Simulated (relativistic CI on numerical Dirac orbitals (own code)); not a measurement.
**What each ingredient does to the levels of Ac XXXII**

Base calculation: Dirac-Coulomb-Breit CI, orbitals from a KLI potential per configuration, model QED, unscaled Slater integrals.

Configuration list (outside the closed core [Ar] 3d10): 4s²4p⁶4d¹⁰4f¹², 4s²4p⁶4d¹⁰4f¹¹5s, 4s²4p⁶4d⁹4f¹³, 4s²4p⁶4d¹⁰4f¹⁰5s², 4s²4p⁶4d¹⁰4f¹¹5p, 4s²4p⁶4d⁸4f¹⁴, 4s²4p⁶4d¹⁰4f¹⁰5s5p, 4s²4p⁶4d¹⁰4f¹⁰5p², 4s²4p⁶4d¹⁰4f¹¹5d, 4s²4p⁵4d¹⁰4f¹³, 4s²4p⁶4d¹⁰4f¹⁰5s5d, 4s²4p⁶4d⁹4f¹¹5s², 4s²4p⁶4d⁹4f¹²5s, 4s²4p⁶4d¹⁰4f¹¹5f, 4s4p⁶4d¹⁰4f¹³, 4s²4p⁶4d¹⁰4f¹¹6s, 4s²4p⁶4d⁹4f¹²5p, 4s²4p⁴4d¹⁰4f¹⁴, 4s²4p⁶4d⁸4f¹³5s, 4s²4p⁶4d¹⁰4f¹¹6p, 4s²4p⁶4d¹⁰4f¹¹5g, 4s²4p⁶4d¹⁰4f¹¹6d, 4s²4p⁵4d⁹4f¹⁴, 4s²4p⁶4d¹⁰4f¹¹7s, 4s²4p⁶4d⁸4f¹³5d, 4s²4p⁵4d¹⁰4f¹²5s, 4p⁶4d¹⁰4f¹⁴, 4s4p⁶4d⁹4f¹⁴, 4s4p⁶4d¹⁰4f¹²5s, 4s²4p⁴4d¹⁰4f¹³5s, 4s4p⁵4d¹⁰4f¹⁴, 4s4p⁵4d¹⁰4f¹³5s, 4s4p⁶4d¹⁰4f¹²6s. Levels of other configurations are missing.

The lowest level and the first level of each name with at least 55 % of one term (blank where a level has no safe partner in the second run):

| Level | Base (cm⁻¹) | Shift (cm⁻¹) |
| --- | --- | --- |
| 4s²4p⁶4d¹⁰4f¹² ³H6 | 0 | 0 |
| 4s²4p⁶4d¹⁰4f¹² ³F4 | 11984 | +1582 |
| 4s²4p⁶4d¹⁰4f¹² ³H5 | 70771 | -59 |
| 4s²4p⁶4d¹⁰4f¹² ³F3 | 88068 | +1320 |
| 4s²4p⁶4d¹⁰4f¹² ³P0 | 116073 | +6102 |
| 4s²4p⁶4d¹⁰4f¹² ³P2 | 125329 | +2694 |
| 4s²4p⁶4d¹⁰4f¹² ¹I6 | 140263 | +137 |
| 4s²4p⁶4d¹⁰4f¹² ³P1 | 151849 | +3758 |
| 4s²4p⁶4d¹⁰4f¹² ³H4 | 152529 | +628 |
| 4s²4p⁶4d¹⁰4f¹² ¹S0 | 285218 | +9859 |
| 4s²4p⁶4d¹⁰4f¹¹5s ⁵I°8 | 1187031 |  |
| 4s²4p⁶4d¹⁰4f¹¹5s ⁵I°7 | 1260682 |  |
| 4s²4p⁶4d¹⁰4f¹¹5s ³K°8 | 1311504 |  |
| 4s²4p⁶4d¹⁰4f¹¹5s ³P°0 | 1332469 |  |

At this charge energies of transitions that change n are usually good to better than 1 %, and those within a shell (Δn = 0) to a few per cent. Terms inside the open d or f shell come out 10 to 20 % too wide with unscaled integrals.

**Question.** One thing was changed in a second run, which moved the levels as shown. Which?
A. one mean potential for all configurations
B. QED terms removed
C. Breit term removed
D. only the first configuration

**Answer.** D. Only the first configuration. With fewer configurations the levels that remain lose their mixing partners.

LS names give the leading component of a level, which can be under half, so a name can repeat, a term be missing and a line seem to break the LS rules.

Time and hardware: of two timed runs behind this, the shorter took 0.32 s of wall time and the longer 53 s, on one thread (processor not recorded).
